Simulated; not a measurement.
Ligand exchange: Cd(CH3)Br + GeH3(NH2) → Cd(CH3)(NH2) + GeH3Br

Species: Cd(CH3)Br, singlet; GeH3(NH2), singlet; Cd(CH3)(NH2), singlet; GeH3Br `[GeH3][Br]`, singlet. The partners trade Br for NH2: Cd–Br and Ge–NH2 bonds give way to Cd–NH2 and Ge–Br.

Shapes, held fixed at every level: PBE0-D4/def2-TZVP. Programs: an electronic-structure code. Electronic energies: no zero-point or thermal term.

```csv
level,kind,ΔE (kJ/mol),less CCSD(T)/def2-TZVPP,core time (sum over the molecules)
HF/def2-TZVPP,Hartree–Fock,+112.4,+31.8,–
SPW92/def2-TZVPP,LDA,+71.4,-9.2,6.3 s
r2SCAN-D4/def2-TZVPP,meta-GGA,+80.8,+0.2,23 s
BHLYP-D4/def2-TZVPP,global hybrid,+93.1,+12.5,13 s
wB97M-V/def2-TZVPP,range-separated hybrid,+84.3,+3.7,49 s
CCSD/def2-SVP,coupled cluster or CI,+96.4,+15.8,–
CCSD(T)/def2-TZVPP,coupled cluster or CI,+80.6,0.0,5.4 min
```

The highest level, CCSD(T)/def2-TZVPP, gives ΔE = +80.6 kJ/mol; the levels span +71.4 to +112.4. The column of differences is taken from that level and isn't an error. No measured value is set beside it here. For atoms past krypton def2 sets carry core potentials with scalar relativity. Relativity is left out for Br, Ge. Outer-core shells of Br, Cd, Ge are correlated, in sets that cover them unevenly. Core time is wall time times threads, on shared x86 and Arm servers, and rough.

Time and hardware: 27 timed runs behind this (inputs of 5 to 8 atoms) needed 0.4 to 50 s of wall time each (median 2.7 s), on 2 to 4 threads of Arm Neoverse V2 (where recorded). Some hosts were shared, so the times are rough. The program was a development build.
